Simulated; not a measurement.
All-electron atom: Bi V in [Xe] 4f14 5d10 6s1.

Method: scalar-relativistic Kohn-Sham, AM05, spin-polarised, spherical densities, finite nucleus; open shells are filled with parallel spins first (spin-orbit coupling, left out, can overturn this in heavy ions); Fermi nuclear charge, rms radius 5.5211 fm; computed with a radial shooting solver on a logarithmic mesh with Libxc functionals.

Energy parts (hartree):
| part | energy |
|---|---|
| total | -21509.9450 |
| kinetic | 24373.6696 |
| electron-nucleus | -53640.4870 |
| Hartree | 8139.2822 |
| exchange-correlation | -382.4097 |

Orbitals (lengths in bohr, moments of r in powers of bohr):
| orbital | occ. | eigenvalue (hartree) | <r> |
|---|---|---|---|
| 1s up | 1 | -3329.221 | 0.01580 |
| 1s down | 1 | -3329.219 | 0.01580 |
| 2s up | 1 | -599.5334 | 0.06653 |
| 2s down | 1 | -599.5327 | 0.06653 |
| 2p up | 3 | -513.4523 | 0.06056 |
| 2p down | 3 | -513.4516 | 0.06056 |
| 3s up | 1 | -145.8641 | 0.1717 |
| 3s down | 1 | -145.8633 | 0.1717 |
| 3p up | 3 | -121.2589 | 0.1738 |
| 3p down | 3 | -121.2581 | 0.1738 |
| 3d up | 5 | -96.46102 | 0.1575 |
| 3d down | 5 | -96.46030 | 0.1575 |
| 4s up | 1 | -34.61945 | 0.3773 |
| 4s down | 1 | -34.61823 | 0.3773 |
| 4p up | 3 | -26.55144 | 0.4028 |
| 4p down | 3 | -26.55004 | 0.4028 |
| 4d up | 5 | -17.31230 | 0.4226 |
| 4d down | 5 | -17.31070 | 0.4226 |
| 4f up | 7 | -7.13123 | 0.4409 |
| 4f down | 7 | -7.12950 | 0.4409 |
| 5s up | 1 | -7.30554 | 0.8303 |
| 5s down | 1 | -7.30278 | 0.8301 |
| 5p up | 3 | -5.03009 | 0.9464 |
| 5p down | 3 | -5.02565 | 0.9451 |
| 5d up | 5 | -2.48728 | 1.208 |
| 5d down | 5 | -2.47275 | 1.201 |
| 6s up | 1 | -1.89257 | 1.943 |
| 6s down | 0 | -1.84795 | 1.945 |

The highest occupied level is 6s up at -51.499 eV. Summed over all electrons, <r^2> = 35.76 bohr^2, which gives a Langevin (diamagnetic) susceptibility term of -28.3 x 10^-6 cm^3/mol. The spin density at the nucleus is 426.1 e/bohr^3 (1s 1.2, 2s 0.4, 3s 0.1, 4s -0.2, 5s -0.4, 6s 425.1).

Cost: the calculation behind this took 0.38 s on one thread (processor not recorded).
